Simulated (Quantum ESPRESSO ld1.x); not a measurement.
Species: Pa15+. Configuration: [Xe] 4f14 5d6 6s2 (not the ground configuration). All-electron calculation, Dirac Kohn-Sham, BLYP, spin-unpolarised, spherical densities, point nucleus; open shells are shared between the two j in proportion to 2j + 1. Program: ld1.x of Quantum ESPRESSO 7.5.

Unscreened Slater integrals over Kohn-Sham orbitals (eV). Large and small components are both included.

F0(6s1/2,6s1/2): 19.447
F0(6s1/2,5d5/2): 22.280
G2(6s1/2,5d5/2): 4.0478
F0(6s1/2,5d3/2): 22.411
G2(6s1/2,5d3/2): 3.7330
F0(6s1/2,5p3/2): 22.827
G1(6s1/2,5p3/2): 2.5428
F0(5d5/2,5d5/2): 28.843
F2(5d5/2,5d5/2): 15.406
F4(5d5/2,5d5/2): 10.594
F0(5d5/2,5d3/2): 29.190
F2(5d5/2,5d3/2): 15.569
G2(5d5/2,5d3/2): 15.524
G4(5d5/2,5d3/2): 10.676
F0(5d5/2,5p3/2): 30.302
F2(5d5/2,5p3/2): 16.079
G1(5d5/2,5p3/2): 20.249
G3(5d5/2,5p3/2): 12.868
F0(5d3/2,5d3/2): 29.556
F2(5d3/2,5d3/2): 15.769
F0(5d3/2,5p3/2): 30.726
F2(5d3/2,5p3/2): 16.383
G1(5d3/2,5p3/2): 20.772
G3(5d3/2,5p3/2): 13.213
F0(5p3/2,5p3/2): 32.091
F2(5p3/2,5p3/2): 17.357

Run time: the run behind this took 0.77 s of wall time on one thread of Intel Xeon at 2.6 GHz. The host was shared with other jobs.
